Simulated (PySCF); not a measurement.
Isomers of C2H6O2Si, mass 90.014 u with the commonest isotopes. Level of theory: PySCF, PBE0-D3(BJ)/def2-SVP geometry optimisation, gas phase. One conformer each, none proved a minimum here; rigid rotors.

Task: Order these by radius of gyration √(Σ m r²/M), largest first.
A. `[CH3:1][O:2][SiH2:3][CH:4]=[O:5]` with C1–O2–Si3–C4 178°, O2–Si3–C4–O5 -178°
B. `[CH3:1][C:2](=[O:3])[O:4][SiH3:5]` with C1–C2–O4–Si5 180°
C. `[CH2:1]=[CH:2][O:3][SiH2:4][OH:5]` with C1–C2–O3–Si4 27°, C2–O3–Si4–O5 -68°, O3–Si4–O5–H 179°
D. `[CH3:1][SiH2:2][O:3][CH:4]=[O:5]` with C1–Si2–O3–C4 179°, Si2–O3–C4–O5 0°
E. `[O:1]=[CH:2][CH2:3][O:4][SiH3:5]` with O1–C2–C3–O4 180°, C2–C3–O4–Si5 -178°
F. `[CH2:1]1[CH2:2][O:3][SiH2:4][O:5]1` with O5–C1–C2–O3 -35°, C1–C2–O3–Si4 26°, C2–O3–Si4–O5 -10°, O3–Si4–O5–C1 -11°

Result: E (1.988 Å), A (1.864 Å), D (1.714 Å), B (1.645 Å), C (1.608 Å), F (1.379 Å).

Task: Order these by rotational constant B, largest first.
A. `[CH2:1]=[CH:2][SiH:3]([OH:4])[OH:5]` with C1–C2–Si3–O4 0°, C2–Si3–O4–H -90°, C2–Si3–O5–H -178°
B. `[CH3:1][O:2][SiH2:3][CH:4]=[O:5]` with C1–O2–Si3–C4 178°, O2–Si3–C4–O5 -178°
C. `[CH2:1]1[CH2:2][O:3][SiH2:4][O:5]1` with O5–C1–C2–O3 -35°, C1–C2–O3–Si4 26°, C2–O3–Si4–O5 -10°, O3–Si4–O5–C1 -11°
D. `[CH3:1][SiH2:2][O:3][CH:4]=[O:5]` with C1–Si2–O3–C4 179°, Si2–O3–C4–O5 0°
E. `[O:1]=[C:2]([OH:3])[CH2:4][SiH3:5]` with O1–C2–O3–H 0°, O1–C2–C4–Si5 -87°
F. `[O:1]=[CH:2][CH2:3][O:4][SiH3:5]` with O1–C2–C3–O4 180°, C2–C3–O4–Si5 -178°
G. `[CH3:1][O:2][C:3](=[O:4])[SiH3:5]` with C1–O2–C3–O4 0°
H. `[CH3:1][C:2](=[O:3])[O:4][SiH3:5]` with C1–C2–O4–Si5 180°
I. `[CH2:1]=[CH:2][O:3][SiH2:4][OH:5]` with C1–C2–O3–Si4 27°, C2–O3–Si4–O5 -68°, O3–Si4–O5–H 179°

Result: C (4906 MHz), A (3092 MHz), I (2888 MHz), H (2559 MHz), G (2410 MHz), E (2300 MHz), D (2204 MHz), B (1754 MHz), F (1482 MHz).

Task: Order these by rotational constant A, smallest first.
A. `[CH2:1]=[CH:2][O:3][SiH2:4][OH:5]` with C1–C2–O3–Si4 27°, C2–O3–Si4–O5 -68°, O3–Si4–O5–H 179°
B. `[CH2:1]=[CH:2][SiH:3]([OH:4])[OH:5]` with C1–C2–Si3–O4 0°, C2–Si3–O4–H -90°, C2–Si3–O5–H -178°
C. `[O:1]=[C:2]([OH:3])[CH2:4][SiH3:5]` with O1–C2–O3–H 0°, O1–C2–C4–Si5 -87°
D. `[CH3:1][O:2][C:3](=[O:4])[SiH3:5]` with C1–O2–C3–O4 0°
E. `[CH3:1][C:2](=[O:3])[O:4][SiH3:5]` with C1–C2–O4–Si5 180°
F. `[CH3:1][SiH2:2][O:3][CH:4]=[O:5]` with C1–Si2–O3–C4 179°, Si2–O3–C4–O5 0°
G. `[CH3:1][O:2][SiH2:3][CH:4]=[O:5]` with C1–O2–Si3–C4 178°, O2–Si3–C4–O5 -178°
H. `[O:1]=[CH:2][CH2:3][O:4][SiH3:5]` with O1–C2–C3–O4 180°, C2–C3–O4–Si5 -178°
I. `[CH2:1]1[CH2:2][O:3][SiH2:4][O:5]1` with O5–C1–C2–O3 -35°, C1–C2–O3–Si4 26°, C2–O3–Si4–O5 -10°, O3–Si4–O5–C1 -11°

Result: B (5976 MHz), I (6659 MHz), A (7406 MHz), C (7648 MHz), D (8872 MHz), E (9986 MHz), F (12733 MHz), G (17219 MHz), H (25919 MHz).

| SMILES | point group | Ia (u·Å²) | Ib (u·Å²) | Ic (u·Å²) | κ | μa (D) | μb (D) | μc (D) |
| --- | --- | --- | --- | --- | --- | --- | --- | --- |
| C1CO[SiH2]O1 | C2 | 75.89 | 103.01 | 163.54 | 0.02 | 1.08 | 0.00 | 0.01 |
| C[SiH2]OC=O | – | 39.69 | 229.32 | 259.74 | -0.95 | 2.12 | 1.24 | 0.01 |
| CO[SiH2]C=O | near Cs | 29.35 | 288.15 | 308.24 | -0.99 | 2.96 | 0.02 | 0.02 |
| C=CO[SiH2]O | C1 | 68.24 | 174.99 | 222.23 | -0.76 | 1.45 | 0.55 | 1.12 |
| C=C[SiH](O)O | C1 | 84.57 | 163.44 | 216.20 | -0.59 | 0.16 | 1.20 | 1.31 |
| O=CCO[SiH3] | – | 19.50 | 340.98 | 351.32 | -1.00 | 2.34 | 0.37 | 0.01 |
| CC(=O)O[SiH3] | Cs | 50.61 | 197.47 | 238.81 | -0.89 | 0.32 | 1.59 | 0.00 |
| O=C(O)C[SiH3] | C1 | 66.08 | 219.75 | 244.62 | -0.92 | 0.46 | 1.41 | 0.50 |
| COC(=O)[SiH3] | – | 56.97 | 209.70 | 257.45 | -0.87 | 0.64 | 1.53 | 0.01 |

Timing: 9 timed runs behind this (PBE0-D3(BJ)/def2-SVP geometry optimisation; inputs of 11 atoms) needed 21 to 62 s of wall time each (median 30 s), on one thread of Arm Neoverse V2 or Intel Xeon Platinum 8488C (where recorded). Some hosts were shared with other jobs.
